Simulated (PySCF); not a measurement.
[Tm(MeCN)]2+ at several levels of theory

Computed with PySCF 2.14.0 (density fitting, no spin-orbit coupling) at the geometry relaxed with PBE0:

```xyz
7
[Tm(MeCN)]2+ (singlet in the valence; each metal's 4f electrons, 13 of them, lie in its core potential, out of spins and levels)
Tm    0.0000    0.0000   -0.5429
N     0.0000    0.0000    1.8303
C     0.0000    0.0000    2.9934
C    -0.0001    0.0000    4.4275
H    -1.0394    0.0000    4.7971
H     0.5196   -0.9001    4.7971
H     0.5196    0.9001    4.7971
```

| level | basis | state | HOMO (eV) | gap (eV) | charge on Tm1 (e) | population of f-type functions on Tm1 (polarisation alone where 4f lies in the core) | dipole about the centre of mass (D) | largest force component (eV/Å) |
| --- | --- | --- | --- | --- | --- | --- | --- | --- |
| PBE0 | Tm lcecp-0-SVP with ECP59, N def2-SVP, C def2-SVP, H def2-SVP | singlet | – | – | 1.70 | 0.01 | 2.74 | 0.00 |
| wB97X | the same | singlet | – | – | 1.71 | 0.01 | 2.48 | 0.66 |
| PBE0 | Tm lcecp-0-TZVP with ECP59, N def2-TZVP, C def2-TZVP, H def2-TZVP | singlet | – | – | 1.81 | 0.01 | 2.93 | 0.93 |

In the lcecp rows the 4f levels are missing from HOMO and gap, and the state counts the valence alone.

Charges are Mulliken's, which hang on the basis. The relaxation used the grid (50, 194), these runs (75, 302) or, all-electron (x2c bases, spin-free X2C Hamiltonian), (99, 590).

Question: What does BP86 with Tm lcecp-0-SVP with ECP59, N def2-SVP, C def2-SVP, H def2-SVP give here?

Answer: state singlet, charge on Tm1 (e) 1.65, population of f-type functions on Tm1 (polarisation alone where 4f lies in the core) 0.01, dipole about the centre of mass (D) 3.00, largest force component (eV/Å) 1.66. Time: 4 s on 2 threads of Arm Neoverse V1, on a shared host, from an already converged density.

An lcecp potential fixes the number of 4f electrons, so in runs with it no electron can move into or out of that shell.
